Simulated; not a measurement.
Values are calculated unless marked as measured or tabulated.
All-electron atom: Hs+ in [Rn] 5f14 6d3 7s2 6f2 (not the ground configuration). Level of theory: scalar-relativistic Kohn-Sham, SCAN, spin-unpolarised, spherical densities, finite nucleus; meta-GGA in the generalised Kohn-Sham scheme; Fermi nuclear charge, rms radius 5.97 fm (estimated from 0.836 A^(1/3) + 0.57 fm) (a radial shooting solver on a logarithmic mesh with Libxc functionals).

Radial electron density D(r) = 4 pi r^2 rho(r):

```
   r/bohr * D(r) (the largest magnitude, 224, reaches the edge; | marks zero)
0.0004656 |     *
0.0005507 |      *
0.0006515 |       *
0.0007768 |         *
 0.000919 |           *
 0.001087 |              *
 0.001286 |                *
 0.001533 |                   *
 0.001814 |                      *
 0.002146 |                          *
 0.002538 |                             *
 0.003027 |                                 *
  0.00358 |                                    *
 0.004235 |                                      *
  0.00501 |                                        *
 0.005974 |                                        *
 0.007067 |                                       *
  0.00836 |                                      *
  0.00989 |                                    *
  0.01179 |                                  *
  0.01395 |                                  *
   0.0165 |                                    *
  0.01952 |                                        *
  0.02309 |                                              *
  0.02754 |                                                    *
  0.03257 |                                                      *
  0.03853 |                                                    *
  0.04558 |                                               *
  0.05435 |                                           *
   0.0643 |                                           *
  0.07606 |                                                *
  0.08997 |                                                     *
   0.1073 |                                                    *
   0.1269 |                                            *
   0.1501 |                                    *
   0.1776 |                                    *
   0.2118 |                                        *
   0.2505 |                                       *
   0.2963 |                              *
   0.3505 |                    *
    0.418 |               *
   0.4945 |                *
   0.5849 |               *
   0.6919 |            *
   0.8185 |         *
    0.976 |      *
    1.155 |    *
    1.366 |  *
    1.616 | *
    1.927 |*
    2.279 |*
    2.696 *
    3.189 *
    3.803 *
    4.498 *
    5.321 *
    6.295 *
    7.506 *
    8.879 *
     10.5 *
    12.43 *
    14.82 *
    17.53 *
```

D(r) has 5 maxima, at r = 0.00583, 0.0331, 0.0952, 0.226, 0.523 bohr, and minima at 0.0131, 0.0584, 0.164, 0.439 bohr, inside which lie 1.78, 10.54, 30.35, 63.00 electrons.

Time and hardware: the calculation behind this needed 0.16 s of wall time on one thread (processor not recorded).
